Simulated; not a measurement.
Reaction (ligand exchange at the Al–C bond): `[CH3][Al]([F])[F]` + H–F → `[F][Al]([F])[F]` + CH₄

Computed with an electronic-structure code on PBE0-D4/def2-TZVP structures; ΔE is electronic, products minus reactants. CCSD(T)/CBS is the MP2 limit (def2-TZVPP, def2-QZVPP) plus CCSD(T) − MP2 in def2-TZVPP, frozen cores. This one scheme is used for every species. DFT in def2-TZVPP. B3LYP here is the variant with VWN-RPA as its local correlation; programs differ in this. HSE06 is defined as in plane-wave codes.

```json
{"level": "LDA (SPW92)", "ΔE (kJ/mol)": "-149.8", "difference from CCSD(T)/CBS": "17.9"}
{"level": "BLYP-D4", "ΔE (kJ/mol)": "-167.6", "difference from CCSD(T)/CBS": "0.1"}
{"level": "HSE06-D4", "ΔE (kJ/mol)": "-157.1", "difference from CCSD(T)/CBS": "10.6"}
{"level": "CAM-B3LYP-D4", "ΔE (kJ/mol)": "-171.0", "difference from CCSD(T)/CBS": "-3.3"}
{"level": "ωB97M-V", "ΔE (kJ/mol)": "-164.0", "difference from CCSD(T)/CBS": "3.7"}
{"level": "PBE-QIDH", "ΔE (kJ/mol)": "-165.6", "difference from CCSD(T)/CBS": "2.1"}
{"level": "revPBE", "ΔE (kJ/mol)": "-159.1", "difference from CCSD(T)/CBS": "8.6"}
{"level": "PBE0", "ΔE (kJ/mol)": "-159.2", "difference from CCSD(T)/CBS": "8.5"}
{"level": "B3LYP", "ΔE (kJ/mol)": "-172.0", "difference from CCSD(T)/CBS": "-4.3"}
{"level": "r2SCAN0", "ΔE (kJ/mol)": "-169.4", "difference from CCSD(T)/CBS": "-1.7"}
{"level": "HSE06", "ΔE (kJ/mol)": "-158.8", "difference from CCSD(T)/CBS": "8.9"}
{"level": "BHLYP", "ΔE (kJ/mol)": "-176.6", "difference from CCSD(T)/CBS": "-8.9"}
{"level": "RPA@PBE/def2-TZVPP", "ΔE (kJ/mol)": "-167.9", "difference from CCSD(T)/CBS": "-0.2"}
{"level": "MP2/def2-SVP", "ΔE (kJ/mol)": "-180.0", "difference from CCSD(T)/CBS": "-12.3"}
{"level": "HF/def2-QZVPP", "ΔE (kJ/mol)": "-188.6", "difference from CCSD(T)/CBS": "-20.9"}
{"level": "CCSD/CBS(def2)", "ΔE (kJ/mol)": "-170.1", "difference from CCSD(T)/CBS": "-2.4"}
{"level": "CCSD(T)/CBS", "ΔE (kJ/mol)": "-167.7", "difference from CCSD(T)/CBS": "0"}
```

Largest T1 diagnostic among the species: 0.013.

The D4 term adds +3.3 kJ/mol with B3LYP and +1.8 kJ/mol with PBE0; it sums over pairs of atoms, weighted by their polarisabilities, and B3LYP, whose exchange is more repulsive, gets the larger term. At CCSD(T), def2-SVP lies −9.4 kJ/mol from the extrapolated value and def2-TZVPP −1.2 kJ/mol.

CCSD(T)/CBS has its own doubt, a few kJ/mol and more with outer-core shells, so smaller differences from it don't rank the levels.

Wall-clock times of runs on species here (2 to 7 atoms): BLYP-D4/def2-TZVPP single point (4 runs), 0.15 to 1.4 s each on 2 to 4 threads; PBE0-D4/def2-TZVPP single point (4 runs), 0.15 to 1.9 s each on 2 to 4 threads; B97M-V/def2-TZVPP single point (4 runs), 0.45 to 5.5 s each on 2 to 4 threads; PBE0-D4/def2-TZVP relaxation (4 runs), 0.76 to 16 s each on 2 to 4 threads; HSE06-D4/def2-TZVPP single point, 2 s on 2 threads; MP2/def2-QZVPP single point, 9 s on 2 threads. The processor was AMD EPYC 9R45 (where recorded). Some hosts were shared with other jobs. The program was a development build.
